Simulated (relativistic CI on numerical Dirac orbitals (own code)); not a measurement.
## Line list: Electric-dipole lines, Fm IX

Calculated at this level of theory: Dirac-Coulomb-Breit CI, orbitals from a KLI potential per configuration, QED by a radiative potential, unscaled Slater integrals (own radial code, finite nucleus).

Configuration list (outside the closed core [Xe] 4f14 5d10 6p6): 5f6.6s2, 5f5.6s2.6d, 5f8, 5f7.6s, 5f5.6s2.7s, 5f5.6s2.7d, 5f4.6s2.7s2, 5f3.6s2.6d.7s2, 5f3.6s2.7s2.7d. Double excitations out of closed p, d and f shells are left out; levels of such configurations are missing from the list, as are those of other unlisted configurations, and high levels can miss mixing partners.

```csv
λ vac (nm),Lower,Upper,A (s⁻¹),gf,Branching (%)
29.949,5f6.6s2 7F_3 [4],5f5.6s2.6d 7D°_2 [381],6.58e+09,4.43e-01,51.9
30.197,5f6.6s2 7F_3 [4],5f5.6s2.6d 7F°_4 [366],3.57e+09,4.39e-01,27.6
30.286,5f6.6s2 7F_5 [7],5f5.6s2.6d 7D°_4 [398],6.33e+09,7.84e-01,69.2
30.370,5f6.6s2 7F_4 [5],5f5.6s2.6d 5H°_4 [378],3.48e+09,4.33e-01,48.1
30.419,5f6.6s2 7F_5 [7],5f5.6s2.6d 5G°_5 [386],7.07e+09,1.08e+00,77.0
30.423,5f6.6s2 7F_4 [5],5f5.6s2.6d 7F°_5 [375],5.79e+09,8.83e-01,39.8
30.477,5f6.6s2 7F_6 [8],5f5.6s2.6d 7G°_7 [387],4.00e+09,8.35e-01,56.9
30.578,5f6.6s2 7F_4 [5],5f5.6s2.6d 7F°_4 [366],5.46e+09,6.88e-01,42.2
30.583,5f6.6s2 7F_3 [4],5f5.6s2.6d 7F°_3 [352],8.13e+09,7.98e-01,57.1
30.602,5f6.6s2 7F_2 [3],5f5.6s2.6d 7F°_2 [335],1.24e+10,8.68e-01,48.2
30.610,5f6.6s2 7F_1 [2],5f5.6s2.6d 7G°_1 [322],1.31e+10,5.53e-01,64.1
30.611,5f6.6s2 7F_2 [3],5f5.6s2.6d 5P°_1 [334],1.51e+10,6.37e-01,86.6
30.632,5f6.6s2 7F_1 [2],5f5.6s2.6d 7F°_0 [320],2.87e+10,4.03e-01,99.7
30.707,5f6.6s2 7F_5 [7],5f5.6s2.6d 7F°_5 [375],6.48e+09,1.01e+00,44.6
30.712,5f6.6s2 7F_1 [2],5f5.6s2.6d 7G°_2 [318],7.27e+09,5.14e-01,91.5
30.718,5f6.6s2 7F_6 [8],5f5.6s2.6d 5K°_6 [377],4.52e+09,8.32e-01,71.1
30.965,5f6.6s2 7F_2 [3],5f5.6s2.6d 7G°_3 [324],8.59e+09,8.64e-01,87.6
30.986,5f6.6s2 7F_6 [8],5f5.6s2.6d 5G°_6 [364],8.07e+09,1.51e+00,89.1
30.995,5f6.6s2 7F_4 [5],5f5.6s2.6d 7F°_4 [351],3.71e+09,4.81e-01,47.2
30.999,5f6.6s2 7F_5 [7],5f5.6s2.6d 7H°_6 [360],4.75e+09,8.90e-01,81.9
31.017,5f6.6s2 7F_3 [4],5f5.6s2.6d 7G°_4 [337],9.09e+09,1.18e+00,92.8
31.096,5f6.6s2 7F_3 [4],5f5.6s2.6d 7F°_2 [335],8.09e+09,5.87e-01,31.6
31.223,5f6.6s2 7F_5 [7],5f5.6s2.6d 5L°_6 [353],3.04e+09,5.77e-01,77.1
31.241,5f6.6s2 5L_6 [10],5f5.6s2.6d 5L°_6 [399],4.42e+09,8.40e-01,58.7
31.436,5f6.6s2 7F_4 [5],5f5.6s2.6d 7G°_5 [336],3.71e+09,6.05e-01,73.1
31.462,5f6.6s2 5D_0 [1],5f5.6s2.6d 5F°_1 [300],1.30e+10,5.80e-01,83.5
31.638,5f6.6s2 7F_1 [2],5f5.6s2.6d 5F°_2 [303],5.28e+09,3.96e-01,83.5
31.730,5f6.6s2 7F_6 [8],5f5.6s2.6d 5M°_7 [339],4.90e+09,1.11e+00,73.9
31.949,5f6.6s2 3F_2 [11],5f5.6s2.6d 5H°_3 [391],6.35e+09,6.80e-01,86.6
32.285,5f6.6s2 5L_7 [14],5f5.6s2.6d 5M°_8 [392],2.98e+09,7.91e-01,85.1
```

Terms are leading LS components. Brackets give the number of a level in order of energy, since labels repeat. The list gives strong lines, with weight on those to low levels, without lines whose two gauges differ by over a factor of 2.5, among the lowest 400 of 6275 levels, so that lines to higher ones, which can be the strongest, are missing. Levels whose partners in the same complex of configurations lie outside the list can be far off, and so can their lines. Rates are taken at the computed energies, electric ones in the length gauge.

At this charge configurations can still be misplaced by up to about 7 % of their energy. Terms inside the open d or f shell come out 10 to 20 % too wide with unscaled integrals. Levels and lines within the n = 5 or 6 shells can be off by up to 10 % or somewhat more, and those that change n by about 2 %, since core polarisation is missing.

LS names give the leading component of a level, which can be under half, so a name can repeat, a term be missing and a line seem to break the LS rules.

Cost: the run behind this took 5.4 s of wall time on one thread of Intel Xeon 6975P-C (Granite Rapids). The host was shared with other jobs.
